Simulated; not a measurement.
`[F][Ga]([Cl])[O][SiH3]` + `[AlH2][S][AlH2]` → `[AlH2][S][AlH][SiH3]` + `[OH][Ga]([F])[Cl]` at 400 K and 1 bar (formal exchange of groups at the Si–O bond).

Program: an electronic-structure code. Geometries: PBE0-D4/def2-TZVP. ΔE: electronic, gas phase. CCSD(T)/CBS adds triple-zeta CCSD(T) − MP2 to the extrapolated MP2 energy (def2 sets, frozen cores). For Ga outer-core shells are correlated without core-valence functions, which leaves a few kJ/mol of doubt a bond. Scalar relativity is left out up to krypton. One conformer a species, not always the lowest. Close contacts that the SMILES don't draw, and that count in the energies: H···Al 2.01 Å in `[AlH2][S][AlH][SiH3]`.

```tsv
species	CCSD(T)/CBS energy (Eh)	H − E (kJ/mol)	S (J/(mol·K))
`[F][Ga]([Cl])[O][SiH3]`	-2849.73134	121.9	433.8
`[AlH2][S][AlH2]`	-884.26538	106.2	352.6
`[AlH2][S][AlH][SiH3]`	-1174.55075	164.9	409.5
`[OH][Ga]([F])[Cl]`	-2559.41427	70.3	348.1
```

H − E and S are ideal-gas, rigid-rotor, harmonic terms from PBE0-D4/def2-TZVP, for one conformer and one mirror image of each species. 1 Eh = 2625.50 kJ/mol, R = 8.31446 J/(mol·K).

Problem. By hand: ΔE, ΔH, ΔS and ΔG.

Solution. ΔE = (-1174.55075) + (-2559.41427) − (-2849.73134) − (-884.26538) = 0.03170 Eh = 83.2 kJ/mol. Δ(H − E) = 164.9 + 70.3 − 121.9 − 106.2 = 7.1, so ΔH = 90.3 kJ/mol. ΔS = 409.5 + 348.1 − 433.8 − 352.6 = -28.8 J/(mol·K). ΔG = 90.3 − 400 × (-28.8)/1000 = 101.8 kJ/mol.

Problem. By hand: the equilibrium constant, and the temperature at which ΔG would vanish if ΔH and ΔS stayed fixed.

Solution. log₁₀ K = −ΔG/(RT ln 10) = -13.3. ΔH and −TΔS have one sign here, so there is no such temperature.

ΔH outweighs TΔS. A doubt of 5 kJ/mol in ΔE shifts log₁₀ K by 0.7 here. Other conformers and mirror images would add mixing entropy, several J/(mol·K) or more a flexible species. Modes under 60 cm⁻¹, often nearly free rotors, make the harmonic entropy too high. These are equilibria of isolated gas molecules and say nothing of rates. Largest T1 diagnostic: 0.014 (customary marks: 0.02 for closed shells, 0.045 for open ones).

Wall-clock times of runs on species here (5 to 10 atoms): PBE0-D4/def2-TZVP relaxation (4 runs), 21 s to 2.3 min each; PBE0-D4/def2-TZVP vibrational analysis (4 runs), 63 s to 4.4 min each. They ran on 2 to 4 threads of various AMD EPYC and Arm Neoverse processors (where recorded). Some hosts were shared with other jobs. The program was a development build.
